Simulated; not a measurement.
Db II, 104 electrons, occupied as [Rn] 5f14 6d2.5 7s1.5 (fractional occupations, a model configuration).

Method: Dirac Kohn-Sham, LDA (Slater exchange, Perdew-Wang correlation), spin-unpolarised, spherical densities, finite nucleus; open shells fill j = l - 1/2 first; Fermi nuclear charge, rms radius 5.96 fm (estimated from 0.836 A^(1/3) + 0.57 fm); computed with a radial shooting solver on a logarithmic mesh with Libxc functionals.

Energy parts (hartree):
total: -39699.9157
kinetic: 53073.1325
electron-nucleus: -106623.0863
Hartree: 14447.8113
exchange-correlation: -597.7732

Orbitals (lengths in bohr, moments of r in powers of bohr; r(90%) holds 90 % of the orbital's charge):
orbital  occ.  eigenvalue (hartree)      <r>  r(90%)   <1/r>       <r^4>
1s1/2       2             -5915.487  0.01107  0.0209   159.0   9.365e-08
2s1/2       2             -1165.774  0.04550  0.0729   41.64  0.00001176
2p1/2       2             -1132.287  0.03593  0.0622   41.88   6.352e-06
2p3/2       4             -854.3372  0.04810  0.0784   26.61  0.00001576
3s1/2       2             -306.4565   0.1196   0.177   14.84   0.0004192
3p1/2       2             -290.4445   0.1112   0.169   14.81   0.0003438
3p3/2       4             -224.2480   0.1329   0.199   10.74   0.0006630
3d3/2       4             -199.0102   0.1136   0.177   10.65   0.0004049
3d5/2       6             -186.8158   0.1197   0.185   9.960   0.0004823
4s1/2       2             -84.16142   0.2571   0.369   6.355    0.008022
4p1/2       2             -76.52723   0.2532   0.368   6.263    0.007853
4p3/2       4             -58.16019   0.2939   0.424   4.869     0.01395
4d3/2       4             -46.14660   0.2863   0.423   4.701     0.01358
4d5/2       6             -42.99095   0.2976   0.438   4.457     0.01571
4f5/2       6             -27.15335   0.2782   0.426   4.232     0.01375
4f7/2       8             -26.25187   0.2835   0.433   4.141     0.01472
5s1/2       2             -20.38339   0.5159   0.727   2.917      0.1238
5p1/2       2             -17.10788   0.5279   0.750   2.809      0.1392
5p3/2       4             -12.11232   0.6119   0.869   2.266      0.2511
5d3/2       4              -7.32398   0.6596   0.956   2.051      0.3638
5d5/2       6              -6.59651   0.6872   0.996   1.949      0.4297
5f5/2       6              -1.19201   0.8892    1.38   1.485       1.719
5f7/2       8              -1.06925   0.9162    1.43   1.441       1.986
6s1/2       2              -3.33769    1.114    1.58   1.228       2.753
6p1/2       2              -2.29610    1.220    1.75   1.107       4.151
6p3/2       4              -1.46075    1.490    2.16  0.8707       9.458
6d3/2     2.5              -0.40252    2.240    3.47  0.5740       62.42
6d5/2       0              -0.35510    2.411    3.74  0.5307       84.33
7s1/2     1.5              -0.48202    2.933    4.24  0.4303       139.0

The highest occupied level is 6d3/2 at -10.953 eV. The density falls to 0.001 e/bohr^3 at r = 4.45 bohr.

Run time: the run behind this took 0.21 s of wall time on one thread (processor not recorded).
